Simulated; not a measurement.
The numbers below are computed, except where a source is named.
Tl, configuration [Hg] 6p1 (the NIST ground configuration).

Level of theory: scalar-relativistic Kohn-Sham, PBE, spin-polarised, spherical densities, finite nucleus; open shells are filled with parallel spins first (spin-orbit coupling, left out, can overturn this in heavy ions); Fermi nuclear charge, rms radius 5.4759 fm (a radial shooting solver on a logarithmic mesh with Libxc functionals).

Energy parts (hartree):
| part | energy |
|---|---|
| total | -20240.6987 |
| kinetic | 22782.9410 |
| electron-nucleus | -50465.8935 |
| Hartree | 7820.5022 |
| exchange-correlation | -378.2485 |

Orbitals (lengths in bohr, moments of r in powers of bohr):
\begin{tabular}{lrrrr}
orbital & occ. & eigenvalue (hartree) & <r> & <1/r> \\ \hline
1s up & 1 & -3145.030 & 0.01632 & 99.38 \\
1s down & 1 & -3145.030 & 0.01632 & 99.38 \\
2s down & 1 & -560.0138 & 0.06876 & 23.33 \\
2s up & 1 & -560.0138 & 0.06876 & 23.33 \\
2p up & 3 & -481.8477 & 0.06235 & 20.59 \\
2p down & 3 & -481.8476 & 0.06235 & 20.59 \\
3s up & 1 & -133.6729 & 0.1776 & 8.650 \\
3s down & 1 & -133.6728 & 0.1776 & 8.650 \\
3p up & 3 & -111.1619 & 0.1793 & 7.850 \\
3p down & 3 & -111.1618 & 0.1793 & 7.850 \\
3d up & 5 & -87.78953 & 0.1624 & 7.374 \\
3d down & 5 & -87.78945 & 0.1624 & 7.374 \\
4s up & 1 & -29.83168 & 0.3917 & 3.719 \\
4s down & 1 & -29.83152 & 0.3917 & 3.719 \\
4p up & 3 & -22.44922 & 0.4176 & 3.349 \\
4p down & 3 & -22.44905 & 0.4176 & 3.349 \\
4d up & 5 & -13.78085 & 0.4398 & 3.008 \\
4d down & 5 & -13.78065 & 0.4398 & 3.008 \\
5s up & 1 & -4.80871 & 0.8773 & 1.550 \\
5s down & 1 & -4.80839 & 0.8773 & 1.550 \\
4f up & 7 & -4.18914 & 0.4676 & 2.605 \\
4f down & 7 & -4.18891 & 0.4676 & 2.605 \\
5p up & 3 & -2.79511 & 1.008 & 1.321 \\
5p down & 3 & -2.79481 & 1.007 & 1.322 \\
5d up & 5 & -0.56908 & 1.394 & 0.9467 \\
5d down & 5 & -0.56572 & 1.386 & 0.9505 \\
6s up & 1 & -0.35764 & 2.490 & 0.5123 \\
6s down & 1 & -0.33959 & 2.469 & 0.5176 \\
6p up & 1 & -0.09611 & 3.813 & 0.3336 \\
6p down & 0 & -0.07267 & 3.777 & 0.3368 \\
\end{tabular}

The highest occupied level is 6p up at -2.615 eV. The electron density at the nucleus is 2.72e+06 e/bohr^3 (large components only). Summed over all electrons, <r^2> = 70.72 bohr^2, which gives a Langevin (diamagnetic) susceptibility term of -56 x 10^-6 cm^3/mol. The spin density at the nucleus is -6.001 e/bohr^3 (1s -0.145, 2s 0.067, 3s 0.046, 4s -0.004, 5s 0.246, 6s -6.211). The density falls to 0.001 e/bohr^3 at r = 4.59 bohr.

The calculation behind this took 0.32 s of wall time on one thread (processor not recorded).
